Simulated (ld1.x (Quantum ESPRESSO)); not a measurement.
# Pseudopotential generation for oxygen (O): TM, PW91, scalar-relativistic.

Input for ld1.x (Quantum ESPRESSO) 7.5:

```
&input
   title='O', zed=8., rel=1, dft='PW91', iswitch=3,
   config='[He] 2s2 2p4 3d-2',
   nld=3, rlderiv=2.35, eminld=-4.0, emaxld=5.0, deld=0.02
 /
 &inputp
   pseudotype=2, tm=.true., lloc=0,
   nlcc=.false.,
   file_pseudopw='O.UPF', file_wfcaegen='ae.wfc', file_wfcncgen='nc.wfc', file_beta='beta', file_chi='chi'
 /
3
2P  2  1   4.00   0.00  2.15  2.15  0.0
3D  3  2  -2.00   0.10  2.15  2.15  0.0
2S  1  0   2.00   0.00  0.55  0.55  0.0
 &test
   configts(1)='2s2 2p4'
 /
```

Command:

```bash
ld1.x < O.in > O.out
```

Output (shortened: banner, matrices, multipoles, cross overlaps and the repeated all-electron block are left out):

```
Program LD1 v.7.5
     --------------------------- All-electron run ----------------------------

     O
     scalar relativistic calculation

     atomic number is  8.00
     dft =PW91   lsd =0 sic =0 latt =0  beta=0.20 tr2=1.0E-14
     Exchange-correlation= PW91
                           (   1   4   2   2   0   0   0)
     mesh =1095 r(mesh) =  99.04343 a.u. xmin = -7.00 dx = 0.01250
     1 Ry =  13.60569312 eV, c = 137.03599908

     n l     nl                  e(Ry)          e(Ha)          e(eV)
     1 0     1S 1( 2.00)       -37.8591       -18.9295      -515.0989
     2 0     2S 1( 2.00)        -1.7645        -0.8822       -24.0070
     2 1     2P 1( 4.00)        -0.6697        -0.3348        -9.1112

     final scf error:  5.5E-15 reached in  24 iterations

     Etot =    -150.110575 Ry,     -75.055287 Ha,   -2042.358418 eV

     Ekin =     149.888356 Ry,      74.944178 Ha,    2039.334975 eV
     Encl =    -356.259495 Ry,    -178.129748 Ha,   -4847.157368 eV
     Eh   =      72.925533 Ry,      36.462766 Ha,     992.202421 eV
     Exc  =     -16.664968 Ry,      -8.332484 Ha,    -226.738447 eV

     normalization and overlap integrals

     s(1S/1S) =  1.000000  <r> =   0.1995  <r2> =    0.0538  r(max) =   0.1298
     s(2S/2S) =  1.000000  <r> =   1.1392  <r2> =    1.5802  r(max) =   0.8677
     s(2P/2P) =  1.000000  <r> =   1.2644  <r2> =    2.1357  r(max) =   0.8151

     ------------------------ End of All-electron run ------------------------

     --------------------- Generating NC pseudopotential ---------------------

      Generating local pot.: lloc=0, matching radius rcloc =   0.5500

      Wfc   2P  rcut= 2.161  Using Troullier-Martins method

      Wfc   3D  rcut= 2.161  Using Troullier-Martins method

     ------------------- End of pseudopotential generation -------------------

     Computing logarithmic derivative in   2.34393
     Message from routine run_pseudo:
     Warning: convergence not achieved
     Computing logarithmic derivative in   2.34393
     Computing the partial wave expansion
       no projector for channel:   0
     R is outside the sphere for l=    1 j= 0.00
     R is outside the sphere for l=    2 j= 0.00

     ---------------------- Testing the pseudopotential ----------------------

     O
     scalar relativistic calculation

     atomic number is  8.00   valence charge is  6.00
     dft =PW91   lsd =0 sic =0 latt =0  beta=0.20 tr2=1.0E-14
     mesh =1095 r(mesh) =  99.04343 xmin = -7.00 dx = 0.01250

     n l     nl             e AE (Ry)        e PS (Ry)    De AE-PS (Ry)
     1 0     2S   1( 2.00)       -1.76448       -1.76443       -0.00006
     2 1     2P   1( 4.00)       -0.66966       -0.66966        0.00000

     eps = 1.4E-13  iter =201

     Etot =    -150.110575 Ry,     -75.055287 Ha,   -2042.358418 eV
     Etotps =   -30.627316 Ry,     -15.313658 Ha,    -416.705862 eV

     Ekin =      18.465222 Ry,       9.232611 Ha,     251.232141 eV
     Encl =     -63.261356 Ry,     -31.630678 Ha,    -860.714602 eV
     Ehrt =      26.283254 Ry,      13.141627 Ha,     357.601894 eV
     Ecxc =      -6.352406 Ry,      -3.176203 Ha,     -86.428884 eV
     Epseu=      -5.762030 Ry,      -2.881015 Ha,     -78.396411 eV

     ---------------------- End of pseudopotential test ----------------------
```

Generation and configuration tests took about 5.4 s on one core of a shared server CPU.

Transferability test of the new file with ld1.x, input:

```
&input
   title='O', zed=8., rel=1, dft='PW91', iswitch=2,
   config='[He] 2s2 2p4 3d-2'
 /
 &test
   file_pseudo='O.UPF', nconf=8,
   configts(1)='2s2 2p4',
   configts(2)='2s2 2p3',
   configts(3)='2s2 2p2',
   configts(4)='2s2 2p1',
   configts(5)='2s2 2p4.3',
   configts(6)='2s0 2p6',
   configts(7)='2s2 2p3.5',
   configts(8)='2s1 2p4'
 /
```

```bash
ld1.x < O.test.in > O.test.out
```

Pseudopotential blocks of its output, shortened (energy terms left out; the distinct warnings before each block abridged to one line each):

```
     Warning: convergence not achieved
     ---------------------- Testing the pseudopotential ----------------------

     n l     nl             e AE (Ry)        e PS (Ry)    De AE-PS (Ry)
     1 0     2S   1( 2.00)       -1.76448       -1.76443       -0.00006
     2 1     2P   1( 4.00)       -0.66966       -0.66966        0.00000

     eps = 3.9E-14  iter =201

     Etot =    -150.110575 Ry,     -75.055287 Ha,   -2042.358417 eV
     Etotps =   -30.627316 Ry,     -15.313658 Ha,    -416.705862 eV

     ---------------------- End of pseudopotential test ----------------------

          Warning: convergence not achieved
     ---------------------- Testing the pseudopotential ----------------------

     n l     nl             e AE (Ry)        e PS (Ry)    De AE-PS (Ry)
     1 0     2S   1( 2.00)       -2.91982       -2.92067        0.00085
     2 1     2P   1( 3.00)       -1.80472       -1.78442       -0.02030  !

     eps = 1.6E-13  iter =201

     Etot =    -148.896120 Ry,     -74.448060 Ha,   -2025.834918 eV
     Etotps =   -29.419877 Ry,     -14.709938 Ha,    -400.277818 eV
     dEtot_ae =       1.214455 Ry
     dEtot_ps =       1.207439 Ry,   Delta E=       0.007016 Ry

     ---------------------- End of pseudopotential test ----------------------

          Warning: convergence not achieved
     Warning: n=2, l=1 expected 0 nodes, found 1
     ---------------------- Testing the pseudopotential ----------------------

     n l     nl             e AE (Ry)        e PS (Ry)    De AE-PS (Ry)
     1 0     2S   1( 2.00)       -4.29413       -4.26917       -0.02496  !
     2 1     2P   1( 2.00)       -3.18753       -3.09468       -0.09285  !

     eps = 1.3E-13  iter =201

     Etot =    -146.419086 Ry,     -73.209543 Ha,   -1992.133158 eV
     Etotps =   -26.993738 Ry,     -13.496869 Ha,    -367.268511 eV
     dEtot_ae =       3.691488 Ry
     dEtot_ps =       3.633578 Ry,   Delta E=       0.057910 Ry

     ---------------------- End of pseudopotential test ----------------------

          Warning: convergence not achieved
     ---------------------- Testing the pseudopotential ----------------------

     n l     nl             e AE (Ry)        e PS (Ry)    De AE-PS (Ry)
     1 0     2S   1( 2.00)       -5.84937       -5.75276       -0.09661  !
     2 1     2P   1( 1.00)       -4.78475       -4.53963       -0.24512  !

     eps = 4.5E-13  iter =201

     Etot =    -142.449837 Ry,     -71.224918 Ha,   -1938.128763 eV
     Etotps =   -23.185707 Ry,     -11.592854 Ha,    -315.457618 eV
     dEtot_ae =       7.660738 Ry
     dEtot_ps =       7.441609 Ry,   Delta E=       0.219130 Ry

     ---------------------- End of pseudopotential test ----------------------

          Warning: convergence not achieved
     ---------------------- Testing the pseudopotential ----------------------

     n l     nl             e AE (Ry)        e PS (Ry)    De AE-PS (Ry)
     1 0     2S   1( 2.00)       -1.47141       -1.46911       -0.00231
     2 1     2P   1( 4.30)       -0.38677       -0.38734        0.00057

     eps = 1.6E-13  iter =201

     Etot =    -150.268265 Ry,     -75.134133 Ha,   -2044.503906 eV
     Etotps =   -30.785140 Ry,     -15.392570 Ha,    -418.853170 eV
     dEtot_ae =      -0.157691 Ry
     dEtot_ps =      -0.157824 Ry,   Delta E=       0.000134 Ry

     ---------------------- End of pseudopotential test ----------------------

          ---------------------- Testing the pseudopotential ----------------------

     n l     nl             e AE (Ry)        e PS (Ry)    De AE-PS (Ry)
     1 0     2S   1( 0.00)       -1.82925       -1.85069        0.02144  !
     2 1     2P   1( 6.00)       -0.72889       -0.74954        0.02065  !

     eps = 7.0E-15  iter = 14

     Etot =    -147.915327 Ry,     -73.957663 Ha,   -2012.490545 eV
     Etotps =   -28.434881 Ry,     -14.217440 Ha,    -386.876261 eV
     dEtot_ae =       2.195248 Ry
     dEtot_ps =       2.192435 Ry,   Delta E=       0.002813 Ry

     ---------------------- End of pseudopotential test ----------------------

          Warning: convergence not achieved
     ---------------------- Testing the pseudopotential ----------------------

     n l     nl             e AE (Ry)        e PS (Ry)    De AE-PS (Ry)
     1 0     2S   1( 2.00)       -2.31128       -2.31369        0.00241
     2 1     2P   1( 3.50)       -1.20321       -1.19767       -0.00554  !

     eps = 1.5E-13  iter =201

     Etot =    -149.645401 Ry,     -74.822700 Ha,   -2036.029403 eV
     Etotps =   -30.163199 Ry,     -15.081600 Ha,    -410.391231 eV
     dEtot_ae =       0.465174 Ry
     dEtot_ps =       0.464117 Ry,   Delta E=       0.001057 Ry

     ---------------------- End of pseudopotential test ----------------------

          Warning: convergence not achieved
     ---------------------- Testing the pseudopotential ----------------------

     n l     nl             e AE (Ry)        e PS (Ry)    De AE-PS (Ry)
     1 0     2S   1( 1.00)       -2.92963       -2.95873        0.02910  !
     2 1     2P   1( 4.00)       -1.81225       -1.82300        0.01075  !

     eps = 7.8E-13  iter =201

     Etot =    -147.779869 Ry,     -73.889935 Ha,   -2010.647553 eV
     Etotps =   -28.283490 Ry,     -14.141745 Ha,    -384.816482 eV
     dEtot_ae =       2.330705 Ry
     dEtot_ps =       2.343826 Ry,   Delta E=      -0.013121 Ry

     ---------------------- End of pseudopotential test ----------------------
```
